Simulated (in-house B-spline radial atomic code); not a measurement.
Settings and results of a run for the californium ion Cf⁺ (an excited or competing configuration). Level of theory: Dirac-Hartree-Fock, average of configuration, Fermi nucleus of rms radius 5.84348 fm; calculated with a radial B-spline atomic code at the basis-set limit.

Command:
```bash
python run_scf.py task.json out
```
Settings (nuclear radius in fm, mass in u):
```
Z                98
configuration    [Xe] 4f14 5d9 5f10 6s2 6p6 7s1 10p1
hamiltonian      dirac
method           hf
spin_polarised   False
nucleus          fermi
rms_radius       5.84348
atomic_mass      251.07959
speed_of_light   137.035999084
```

Output (hartree, bohr):
```
 radial grid: 89 intervals, B-splines of order 8, outer radius 102 bohr

 iter        energy (Eh)    residual
    1      -33035.435312    2.28e+00
    2      -33046.689900    5.89e-01
    3      -33053.404073    1.32e-01
    4      -33053.847397    4.26e-02
    5      -33053.907224    1.90e-02
    6      -33053.912444    3.21e-03
    7      -33053.912562    1.56e-03
    8      -33053.912662    4.27e-04
    9      -33053.912667    3.02e-05
   10      -33053.912667    2.62e-06
   11      -33053.912667    1.01e-07

 total energy                    -33053.91267
 kinetic                           41926.4938
 electron-nucleus                 -86605.6881
 electron-electron                 11625.2816

 first-order corrections (not in the total)
   Gaunt                            53.0451
   retardation                      -5.5481
   frequency dependence             -1.3676
   self-energy                      44.8645
   Uehling                         -12.3896
   Wichmann-Kroll                    0.7057
   recoil                            0.0397

 orbital      occ     eigenvalue          <r>       <r^2>       <1/r>     <1/r^2>     <1/r^3>       r_max    small
 1s1/2      2.000     -4997.9454    0.0124004 0.000218054     137.731     54688.4           -    0.007214  1.48e-01
 2s1/2      2.000      -964.7345    0.0511456  0.00317487     35.3558     9226.78           -     0.04396  3.53e-02
 2p1/2      2.000      -931.5103    0.0410641  0.00215815     35.3197     3015.22           -     0.03081  3.55e-02
 2p3/2      4.000      -737.7882    0.0521092  0.00331297     24.5179      827.83     44473.6     0.04051  2.92e-02
 3s1/2      2.000      -252.3796     0.133488    0.020569     12.7718     2206.72           -      0.1245  1.22e-02
 3p1/2      2.000      -237.2105     0.125014   0.0183771     12.6758     752.908           -      0.1148  1.22e-02
 3p3/2      4.000      -191.4156     0.144715   0.0243889     9.81981      210.65     11379.1      0.1339  1.04e-02
 3d3/2      4.000      -167.8971     0.124506    0.018203     9.70218     119.026     2027.96      0.1026  1.02e-02
 3d5/2      6.000      -159.0253     0.130219    0.019785     9.16493      103.41     1503.16      0.1075  9.78e-03
 4s1/2      2.000       -69.0272      0.28851   0.0940938     5.46721     611.647           -      0.2763  4.53e-03
 4p1/2      2.000       -62.0007     0.285942   0.0931842     5.35752     207.375           -      0.2718  4.43e-03
 4p3/2      4.000       -49.5399     0.322712    0.118346     4.40757     59.7492     3126.99      0.3073  3.77e-03
 4d3/2      4.000       -38.4444     0.317583    0.116211     4.22257     32.5541     530.644      0.2946  3.53e-03
 4d5/2      6.000       -36.1942     0.328446    0.124063     4.03399     28.3648     382.409      0.3047  3.37e-03
 5s1/2      2.000       -16.9381     0.592926    0.392854     2.44559     161.696           -       0.566  1.51e-03
 5p1/2      2.000       -13.9821     0.612479     0.42115     2.33524     52.7086           -      0.5788  1.41e-03
 5p3/2      4.000       -10.8256      0.68902    0.532681     1.98246      15.423     765.043       0.649  1.17e-03
 4f5/2      6.000       -21.5793     0.312419    0.113492     3.78177     17.2465     97.5384      0.2559  3.01e-03
 4f7/2      8.000       -20.9701     0.317627    0.117149     3.71116      16.537     90.5754      0.2603  2.94e-03
 5d3/2      3.600        -6.4592     0.757975    0.652721     1.76538     7.55751     111.488      0.6905  9.64e-04
 5d5/2      5.400        -5.9752     0.784857    0.699661      1.6915     6.56666     78.8541      0.7134  9.07e-04
 5f5/2      4.286        -1.1798      1.08518     1.41416     1.21345     2.53769     11.1232      0.8507  4.99e-04
 5f7/2      5.714        -1.1119      1.11579     1.49998     1.18059     2.38821     10.0316      0.8672  4.76e-04
 6s1/2      2.000        -3.1830      1.30464      1.9036     1.02939     33.2121           -       1.192  3.71e-04
 6p1/2      2.000        -2.2030      1.43179     2.30444    0.929191     9.71396           -       1.284  3.10e-04
 6p3/2      4.000        -1.6383      1.67171     3.14376    0.771868     2.63028     119.088       1.479  2.25e-04
 7s1/2      1.000        -0.6601      3.31908     12.2408    0.376728     4.23106           -       2.988  5.50e-05
 10p1/2     0.333        -0.0646      22.8845     584.033   0.0588127   0.0510998           -        24.6  2.83e-06
 10p3/2     0.667        -0.0615      24.0602     645.291   0.0557906   0.0199716    0.732224       25.95  2.62e-06

 Slater integrals (Eh)
   F0(5d5/2,5d5/2)               1.145001
   F2(5d5/2,5d5/2)               0.606319
   F4(5d5/2,5d5/2)               0.413761
   F0(5d5/2,5f5/2)               0.958461
   F2(5d5/2,5f5/2)               0.467854
   F4(5d5/2,5f5/2)               0.305538
   G1(5d5/2,5f5/2)               0.568176
   G3(5d5/2,5f5/2)               0.352431
   G5(5d5/2,5f5/2)               0.251939
   F0(5d5/2,5f7/2)               0.941933
   F2(5d5/2,5f7/2)               0.455043
   F4(5d5/2,5f7/2)               0.295760
   G1(5d5/2,5f7/2)               0.548510
   G3(5d5/2,5f7/2)               0.339833
   G5(5d5/2,5f7/2)               0.242852
   F0(5d5/2,7s1/2)               0.349768
   G2(5d5/2,7s1/2)               0.012114
   F0(5d5/2,10p1/2)              0.057982
   G3(5d5/2,10p1/2)              0.000364
   F0(5d5/2,10p3/2)              0.055118
   F2(5d5/2,10p3/2)              0.001524
   G1(5d5/2,10p3/2)              0.000291
   G3(5d5/2,10p3/2)              0.000301
   F0(5f5/2,5f5/2)               0.838364
   (list cut)
```

Cost of the run: 4.8 s on 1 thread of Arm Neoverse V1, on a shared host.

For the Dirac Hamiltonian the kinetic term is c α·p + (β - 1)c².
